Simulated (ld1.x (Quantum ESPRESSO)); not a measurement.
Cutoff test, Cr (Z = 24), TM

```json
{
  "Element": "chromium (Cr)",
  "Generator": "ld1.x (Quantum ESPRESSO) 7.5",
  "Type": "norm-conserving Troullier–Martins (Kleinman–Bylander form)",
  "Functional": "LDA (PZ)",
  "Relativity": "scalar-relativistic",
  "Frozen core": "[Ne]",
  "Valence charge": "14",
  "Reference configuration": "3s2 3p6 3d5 4s1 4p0",
  "Partial waves": "3p (bound): rc 1.05 bohr; 3d (bound): rc 1.05 bohr; 4f channel at 0.5 Ry: rc 1.25 bohr; 3s (bound): rc 1.40 bohr",
  "Local potential": "the s channel",
  "Core correction": "none"
}
```

Occupied shells without a wave of their own: 4s. They enter only through the test configuration that unscreens the potential.

The pseudo-atom Hamiltonian at the reference potential is diagonalised in spherical Bessel functions j_l(qr) that vanish at 20 bohr, with q² up to the cutoff. All-electron valence levels (Ry): 3p -3.3330, 4p -0.0795, 3d -0.2301, 3s -5.4065, 4s -0.3086.

Question: How do the lowest levels (Ry) of each channel move with the cutoff, and are there ghosts?

Answer:

```json
{"cutoff (Ry)": "8", "p #1": "-1.5657", "p #2": "-0.0250", "p #3": "0.0708", "d #1": "0.0513", "f #1": "0.1079", "f #2": "0.2306", "s #1": "-5.1252", "s #2": "-0.2834", "s #3": "0.0109", "Σ f·Δε (mRy)": "12637.5"}
{"cutoff (Ry)": "15", "p #1": "-2.6120", "p #2": "-0.0540", "p #3": "0.0577", "d #1": "0.0501", "f #1": "0.1079", "f #2": "0.2306", "s #1": "-5.3572", "s #2": "-0.3353", "s #3": "0.0045", "Σ f·Δε (mRy)": "5837.6"}
{"cutoff (Ry)": "21", "p #1": "-2.9815", "p #2": "-0.0662", "p #3": "0.0537", "d #1": "0.0486", "f #1": "0.1079", "f #2": "0.2306", "s #1": "-5.3623", "s #2": "-0.3445", "s #3": "0.0033", "Σ f·Δε (mRy)": "3593.6"}
{"cutoff (Ry)": "30", "p #1": "-3.2511", "p #2": "-0.0781", "p #3": "0.0503", "d #1": "0.0466", "f #1": "0.1079", "f #2": "0.2306", "s #1": "-5.3807", "s #2": "-0.3450", "s #3": "0.0032", "Σ f·Δε (mRy)": "1929.1"}
{"cutoff (Ry)": "45", "p #1": "-3.3264", "p #2": "-0.0830", "p #3": "0.0490", "d #1": "0.0410", "f #1": "0.1079", "f #2": "0.2306", "s #1": "-5.4036", "s #2": "-0.3459", "s #3": "0.0031", "Σ f·Δε (mRy)": "1401.9"}
{"cutoff (Ry)": "60", "p #1": "-3.3282", "p #2": "-0.0832", "p #3": "0.0490", "d #1": "0.0211", "f #1": "0.1079", "f #2": "0.2306", "s #1": "-5.4049", "s #2": "-0.3465", "s #3": "0.0031", "Σ f·Δε (mRy)": "1288.7"}
{"cutoff (Ry)": "80", "p #1": "-3.3305", "p #2": "-0.0834", "p #3": "0.0489", "d #1": "-0.0550", "f #1": "0.1079", "f #2": "0.2306", "s #1": "-5.4058", "s #2": "-0.3466", "s #3": "0.0031", "Σ f·Δε (mRy)": "892.3"}
{"cutoff (Ry)": "100", "p #1": "-3.3325", "p #2": "-0.0835", "p #3": "0.0489", "d #1": "-0.1541", "f #1": "0.1079", "f #2": "0.2306", "s #1": "-5.4065", "s #2": "-0.3466", "s #3": "0.0031", "Σ f·Δε (mRy)": "383.3"}
{"cutoff (Ry)": "140", "p #1": "-3.3330", "p #2": "-0.0836", "p #3": "0.0489", "d #1": "-0.2244", "f #1": "0.1079", "f #2": "0.2306", "s #1": "-5.4065", "s #2": "-0.3466", "s #3": "0.0031", "Σ f·Δε (mRy)": "29.1"}
{"cutoff (Ry)": "200", "p #1": "-3.3331", "p #2": "-0.0836", "p #3": "0.0489", "d #1": "-0.2299", "f #1": "0.1079", "f #2": "0.2306", "s #1": "-5.4065", "s #2": "-0.3466", "s #3": "0.0031", "Σ f·Δε (mRy)": "0.7"}
{"cutoff (Ry)": "260", "p #1": "-3.3331", "p #2": "-0.0836", "p #3": "0.0489", "d #1": "-0.2300", "f #1": "0.1079", "f #2": "0.2306", "s #1": "-5.4065", "s #2": "-0.3466", "s #3": "0.0031", "Σ f·Δε (mRy)": "0.2"}
{"cutoff (Ry)": "400", "p #1": "-3.3331", "p #2": "-0.0836", "p #3": "0.0489", "d #1": "-0.2301", "f #1": "0.1079", "f #2": "0.2306", "s #1": "-5.4065", "s #2": "-0.3466", "s #3": "0.0031", "Σ f·Δε (mRy)": "0.0"}
```

Result: no extra level below or beside the all-electron valence levels (p, d, f, s tested); 10 mRy is reached at 160 Ry and 1 mRy at 200 Ry.

The potential misses its own reference levels by up to 0.5 eV. Its largest configuration-test error is -1577 meV.

Run time: the calculation behind this needed 3.3 s of wall time on one thread (processor not recorded).
